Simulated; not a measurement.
Calculated with an electronic-structure code (gas phase, PBE0-D4/def2-TZVP geometries, no zero-point term in ΔE). CCSD(T)/CBS is the MP2 limit (def2-TZVPP, def2-QZVPP) plus CCSD(T) − MP2 in def2-TZVPP, frozen cores. Functionals use def2-TZVPP. Each species was taken in one conformer, which may not be the lowest.

`C[SiH2]B(F)Cl` + `BP[SiH](C)F` → `BPB(F)Cl` + `C[SiH2][SiH](C)F`  (redistribution)

(1) Is it downhill or uphill in electronic energy at CCSD(T)/CBS, and by how much? (Estimate.)

(2) What do these levels give: PBE-D4, r2SCAN-D4, ωB97X-V, B2PLYP, PBE, r2SCAN, MP2/def2-TZVPP, SCS-MP2/def2-TZVPP, CCSD/def2-TZVPP, CCSD(T)/def2-TZVPP, SCS-MP2/def2-QZVPP, HF/CBS(def2)? (An estimate is asked.)

Largest T1 diagnostic among the species: 0.015.

## Answers

(1) Computed: Nearly level: ΔE = -0.02 eV.

(2) Computed: PBE-D4 -0.08, r2SCAN-D4 -0.07, ωB97X-V -0.04, B2PLYP -0.05, PBE -0.09, r2SCAN -0.07, MP2/def2-TZVPP -0.04, SCS-MP2/def2-TZVPP -0.03, CCSD/def2-TZVPP -0.03, CCSD(T)/def2-TZVPP -0.03, SCS-MP2/def2-QZVPP -0.03, HF/CBS(def2) -0.03 eV.

Wall-clock times of runs on species here (8 to 14 atoms): PBE-D4/def2-TZVPP single point (4 runs), 1.6 to 3.2 s each; CCSD(T)/def2-TZVPP single point (4 runs), 73 s to 4.3 min each. They ran on 2 to 4 threads of various AMD EPYC, Arm Neoverse and Intel Xeon processors. The hosts were shared with other jobs. The program was a development build.
